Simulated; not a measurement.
C$_{3}$H$_{8}$BCl (`BC(C)(C)Cl`) at its PBE0-D4/def2-TZVP geometry, where that method's forces vanish. Charge 0, multiplicity 1.

```tsv
atom	x (Å)	y (Å)	z (Å)
B1	0.281	-1.565	0.363
C2	-0.064	-0.074	0.051
C3	0.507	1.031	0.890
C4	-0.479	0.340	-1.330
Cl5	-1.578	-0.806	0.952
H6	0.082	-2.392	-0.476
H7	0.895	-1.822	1.356
H8	1.463	1.324	0.443
H9	-0.137	1.914	0.906
H10	0.700	0.704	1.910
H11	-1.126	1.220	-1.322
H12	-0.975	-0.472	-1.860
H13	0.430	0.598	-1.883
```

Q: For each bond, give half the difference of the two atoms' forces along it (eV/Å; positive pushes the atoms apart) under PBE-D4, r2SCAN-D4, B3LYP-D4, ωB97M-V in def2-TZVPP. (Best estimate.)

A: Computed: 
```tsv
bond	length (Å)	PBE-D4	r2SCAN-D4	B3LYP-D4	ωB97M-V
B1–C2	1.561	0.06	0.07	0.05	0.01
B1–Cl5	2.092	0.11	0.19	0.44	0.20
B1–H6	1.195	0.04	-0.05	-0.13	-0.12
B1–H7	1.195	0.04	-0.05	-0.13	-0.12
C2–C3	1.500	-0.03	0.03	0.11	0.15
C2–C4	1.500	-0.03	0.03	0.11	0.15
C2–Cl5	1.908	0.25	0.30	0.40	0.06
C3–H8	1.095	0.12	-0.01	-0.07	-0.09
C3–H9	1.093	0.11	-0.03	-0.05	-0.07
C3–H10	1.089	0.10	-0.04	-0.07	-0.07
C4–H11	1.093	0.11	-0.03	-0.05	-0.07
C4–H12	1.089	0.10	-0.04	-0.07	-0.07
C4–H13	1.095	0.12	-0.01	-0.07	-0.09
```

B3LYP here is the variant with VWN-RPA as its local correlation; programs differ in this.

Wall times of runs on this molecule (13 atoms): PBE-D4/def2-TZVPP single point, 2.9 s; PBE0-D4/def2-TZVPP single point, 3.3 s; B3LYP-D4/def2-TZVPP single point, 5.5 s; r2SCAN-D4/def2-TZVPP single point, 5.5 s; wB97M-V/def2-TZVPP single point, 13 s; PBE0-D4/def2-TZVP relaxation, 31 s. They ran on 4 threads of Arm Neoverse V1. The hosts were shared with other jobs. The program was a development build.
